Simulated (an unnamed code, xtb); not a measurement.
**Relative energy of two isomers of C3H9FSi**

Structure a: `CC[Si@@H](C)F`, a singlet. Structure b: `C[Si](C)(C)F`, a singlet. Both are isolated molecules in the gas phase, relaxed with PBE-D3(BJ)/def2-SVP; the shapes shown needn't be the lowest conformers.

a (Å):

```xyz
14

C    -0.7334    0.7428   -0.5023
C    -0.3250    1.8788    0.4470
C    -1.6822    0.5978    2.9592
F     1.0666    0.2047    2.2982
Si   -0.1208    1.3522    2.2435
H     0.0071   -0.0827   -0.4802
H    -0.8135    1.0901   -1.5528
H    -1.7165    0.3085   -0.2254
H     0.6357    2.3350    0.1213
H    -1.0700    2.7061    0.4227
H     0.3503    2.5095    3.0829
H    -1.5178    0.2533    3.9999
H    -2.0184   -0.2721    2.3592
H    -2.5036    1.3440    2.9722
```

b (Å):

```xyz
14

C    -1.0830    0.3742   -0.3318
C     0.3485    0.2217    2.4227
C    -1.7944    2.4126    1.9041
F     0.7306    2.3665    0.5895
Si   -0.4483    1.3448    1.1455
H    -0.2679   -0.2100   -0.8054
H    -1.5102    1.0501   -1.1002
H    -1.8775   -0.3376   -0.0255
H     0.7640    0.8088    3.2668
H    -0.3921   -0.4929    2.8379
H     1.1753   -0.3672    1.9761
H    -2.6221    1.7861    2.2966
H    -1.3979    3.0172    2.7449
H    -2.2216    3.1087    1.1540
```

**Question.** Which of the two would you expect CCSD(T)/def2-SVP + ΔMP2/def2-TZVPP electronic energies to favour?

**Answer.** Structure b; the calculation gives E(b) − E(a) = −14.2 kcal/mol.

The same difference at several levels:

```csv
level,geometry,E(b) − E(a) (kcal/mol),departure from the last row (kcal/mol),"job, with rough time for the two"
GFN2-xTB,GFN2-xTB,+4.6,+18.9,optimisation
HF/STO-3G,GFN2-xTB,−14.1,+0.1,"single point, 0.3 s"
r2SCAN-D4/def2-SVP,GFN2-xTB,−14.4,−0.2,"single point, 2.2 s"
PBE-D3(BJ)/def2-SVP,PBE-D3(BJ)/def2-SVP,−13.1,+1.1,"optimisation, 12 s"
HF/def2-SVP,PBE-D3(BJ)/def2-SVP,−12.5,+1.8,part of the CCSD(T) run
MP2/def2-SVP,PBE-D3(BJ)/def2-SVP,−12.5,+1.7,part of the CCSD(T) run
CCSD(T)/def2-SVP,PBE-D3(BJ)/def2-SVP,−11.7,+2.5,single point
CCSD(T)/def2-SVP + ΔMP2/def2-TZVPP,PBE-D3(BJ)/def2-SVP,−14.2,,"single point, 22 s"
```

As drawn, b has 1 C–Si, 1 C–H in place of 1 C–C, 1 Si–H.

GFN2-xTB puts the two in the other order. The largest departure from CCSD(T)/def2-SVP + ΔMP2/def2-TZVPP is that of GFN2-xTB, 18.9 kcal/mol. The last row adds to CCSD(T) the change of the MP2 difference between the two basis sets, here −2.5 kcal/mol.

With thermal terms from frequencies at re-optimised GFN2-xTB minima (ideal gas, soft modes damped towards free rotors, one conformer each, 298.15 K, 1 atm): on the last row, ΔE + ΔZPE = −14.1, ΔH = −13.6, ΔG = −14.1 kcal/mol.

The correlated steps freeze 9 core orbitals. Mirror images aren't counted in ΔG. Run with the unnamed code, xtb 6.7.1; the last row on 2 threads of Intel(R) Xeon(R) 6975P-C (Granite Rapids) on a shared host.
